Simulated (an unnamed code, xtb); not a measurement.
Molecule: CuF, charge 0, multiplicity 1. SMILES: [F][Cu]

Atoms: Cu1, F2. Bonds: Cu1-F2.

Optimised bond lengths (Å) and angles (degrees) at several levels: GFN-FF with xtb; GFN1-xTB with xtb; GFN2-xTB with xtb; SVWN5/def2-TZVP with the unnamed code; PBE/def2-TZVP with the unnamed code; PBE0/def2-TZVP with the unnamed code; MP2/def2-TZVP with the unnamed code.

```
coordinate  GFN-FF  GFN1-xTB  GFN2-xTB  SVWN5/def2-TZVP  PBE/def2-TZVP  PBE0/def2-TZVP  MP2/def2-TZVP
----------  ------  --------  --------  ---------------  -------------  --------------  -------------
Cu1-F2       1.767     1.751     1.715            1.720          1.762           1.765          1.755
```
